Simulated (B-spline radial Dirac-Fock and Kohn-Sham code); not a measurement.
# The Cl-like isoelectronic sequence (17 electrons), Z = 82 to 90

The computed values come from a radial finite-basis atomic code: multi-electron Dirac-Fock with separately optimised hole states, Breit and Lamb-shift corrections added in first order. Binding energies in eV, tabulated ground configurations ([Ne] 3s2 3p5 throughout). Electron correlation is not included.

| ion | 1s | 2p1/2 | 3s | outermost level | NIST ionisation energy |
| --- | --- | --- | --- | --- | --- |
| Pb⁶⁵⁺ | 93394.0 | 20443.3 | 8323.0 | 7697.4 (3p) | 7500 ± 30 |
| Bi⁶⁶⁺ | 96049.8 | 21085.4 | 8585.2 | 7931.2 (3p) | 7720 ± 40 |
| Po⁶⁷⁺ | 98756.1 | 21741.3 | 8852.8 | 8168.9 (3p) | 7950 ± 40 |
| At⁶⁸⁺ | ? | ? | ? | ? | ? |
| Rn⁶⁹⁺ | 104324.0 | 23096.5 | 9404.2 | 8656.8 (3p) | 8410 ± 50 |
| Fr⁷⁰⁺ | 107189.9 | 23796.3 | 9688.3 | 8907.0 (3p) | 8640 ± 60 |
| Ra⁷¹⁺ | 110110.4 | 24511.5 | 9978.2 | 9161.3 (3p) | 8880 ± 60 |
| Ac⁷²⁺ | 113089.9 | 25242.4 | 10274.1 | 9420.0 (3p) | 9120 ± 70 |
| Th⁷³⁺ | 116120.9 | 25989.4 | 10575.6 | 9682.9 (3p) | 9370 ± 90 |

Q: Fill in the row of At⁶⁸⁺.

A: 1s 101515.9, 2p1/2 22411.6, 3s 9125.8, outermost 8410.8 (3p), NIST 8180 ± 50 eV.

NIST's values are for the lowest levels; a dash marks a value that is missing or belongs to another shell. Their kind here: theoretical. Where a p, d or f shell is open in either ion the computed value averages over both j values and all terms, while the table refers to the lowest levels; that difference holds spin-orbit splitting (largest in heavy or highly charged ions), term energies where several electrons share open shells, and correlation, and it can reach 10 % or more.
